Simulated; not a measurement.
All-electron atom: Cm37+ in [Kr] 4d10 4f13 (the NIST ground configuration).

Calculated with a radial shooting solver on a logarithmic mesh with Libxc functionals: scalar-relativistic Kohn-Sham, BLYP, spin-polarised, spherical densities, finite nucleus; open shells are filled with parallel spins first (spin-orbit coupling, left out, can overturn this in heavy ions); Fermi nuclear charge, rms radius 5.8153 fm.

Energy parts (hartree):
| part | energy |
|---|---|
| total | -30502.4615 |
| kinetic | 36612.9163 |
| electron-nucleus | -75036.8574 |
| Hartree | 8383.4581 |
| exchange-correlation | -461.9786 |

Orbitals (lengths in bohr, moments of r in powers of bohr; r(90%) holds 90 % of the orbital's charge):
orbital,occ.,eigenvalue (hartree),r(90%),<1/r>
1s up,1,-4776.845,0.0238,132.6
1s down,1,-4776.845,0.0238,132.6
2s up,1,-945.3528,0.0841,31.30
2s down,1,-945.3509,0.0841,31.30
2p up,3,-782.0938,0.0829,25.53
2p down,3,-782.0920,0.0829,25.53
3s up,1,-275.1538,0.203,11.52
3s down,1,-275.1045,0.203,11.52
3p up,3,-230.2034,0.215,9.908
3p down,3,-230.1503,0.215,9.910
3d up,5,-193.8005,0.202,9.147
3d down,5,-193.7591,0.202,9.148
4s up,1,-103.1522,0.420,5.115
4s down,1,-103.0788,0.420,5.113
4p up,3,-88.18639,0.456,4.478
4p down,3,-88.11850,0.456,4.476
4d up,5,-74.14599,0.476,4.079
4d down,5,-74.07903,0.476,4.077
4f up,7,-59.86916,0.470,3.777
4f down,6,-59.79238,0.470,3.776

The highest occupied level is 4f down at -1627.0 eV. Summed over all electrons, <r^2> = 3.930 bohr^2, which gives a Langevin (diamagnetic) susceptibility term of -3.11 x 10^-6 cm^3/mol.

Cost: the calculation behind this took 0.24 s of wall time on one thread (processor not recorded).
